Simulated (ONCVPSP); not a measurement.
**Building the ONCV potential for Ta (Z = 73) (PBE, non-relativistic).**

The input file (ONCVPSP 4.0.1):

```
# ATOM AND REFERENCE CONFIGURATION
# atsym  z   nc   nv     iexc    psfile
  Ta 73.00   10    4        4      upf
#
#   n    l    f
    1    0    2.00
    2    0    2.00
    2    1    6.00
    3    0    2.00
    3    1    6.00
    3    2   10.00
    4    0    2.00
    4    1    6.00
    4    2   10.00
    4    3   14.00
    5    0    2.00
    5    1    6.00
    5    2    4.00
    6    0    1.00
#
# PSEUDOPOTENTIAL AND OPTIMIZATION
# lmax
    2
#
#   l,   rc,      ep,       ncon, nbas, qcut
    0    1.70    0.00    4    9    8.50
    1    1.50    0.00    4    8    4.70
    2    1.95    0.00    4    8    4.20
#
# LOCAL POTENTIAL
# lloc, lpopt,  rc(5),   dvloc0
    4    5    1.05    6.00
#
# VANDERBILT-KLEINMAN-BYLANDER PROJECTORs
# l, nproj, debl
    0    2    0.50
    1    3    2.70
    2    1    4.00
#
# MODEL CORE CHARGE
# icmod, fcfact, rcfact
    1    0.15    0.00
#
# LOG DERIVATIVE ANALYSIS
# epsh1, epsh2, depsh
   -4.00    5.00    0.02
#
# OUTPUT GRID
# rlmax, drl
    6.00    0.01
#
# TEST CONFIGURATIONS
# ncnf
    4
# nvcnf
#   n    l    f
    4
    5    0    2.00
    5    1    6.00
    5    2    3.00
    6    0    2.00
#
    4
    5    0    2.00
    5    1    6.00
    5    2    3.00
    6    0    1.00
#
    4
    5    0    2.00
    5    1    6.00
    5    2    3.00
    6    0    0.00
#
    5
    5    0    2.00
    5    1    6.00
    5    2    3.00
    6    0    0.00
    6    1    2.00
#
```

Command:

```bash
oncvpspnr.x < Ta.dat > Ta.out
```

The program printed (shortened: citation, most of the input echo, consistency checks and plot data are left out):

```
ONCVPSP  (Optimized Norm-Conservinng Vanderbilt PSeudopotential)
scalar-relativistic version 4.0.1

#   n    l    f        energy (Ha)
    1    0    2.00    -2.2770148E+03
    2    0    2.00    -3.7296106E+02
    2    1    6.00    -3.5725327E+02
    3    0    2.00    -8.4623524E+01
    3    1    6.00    -7.7370485E+01
    3    2   10.00    -6.3852022E+01
    4    0    2.00    -1.6662871E+01
    4    1    6.00    -1.3652536E+01
    4    2   10.00    -8.1798199E+00
    4    3   14.00    -1.0983001E+00
    5    0    2.00    -2.1307353E+00
    5    1    6.00    -1.2872497E+00
    5    2    4.00    -1.1763495E-01
    6    0    1.00    -1.4282322E-01

Reference configufation results
  iterations    29
  all-electron total energy (Ha)   -1.48034662D+04

Begin loop to  construct optimized pseudo wave functions
and semi-local pseudopoentials for all angular momenta

Calculating optimized projector #   1

 for l=   0

    Fraction of norm inside rc  0.887566
    Optimizing pswf for qcut=   8.50 a_B^-1,  ecut=  36.14 Ha
    Residual kinetic energy error=  4.91D-08 Ha
 ERROR pspot:  first pseudo wave function has node,          program will stop
 ERROR pspot: try changing psp parameters for this l
```

oncvpspnr.x prints “scalar-relativistic version” in its banner although the run is non-relativistic.

The run stopped because the optimised pseudo-wave of the first projector has a node, so the radial equation cannot be inverted for a potential.

The run took about 0.28 s on one core of a shared server CPU.
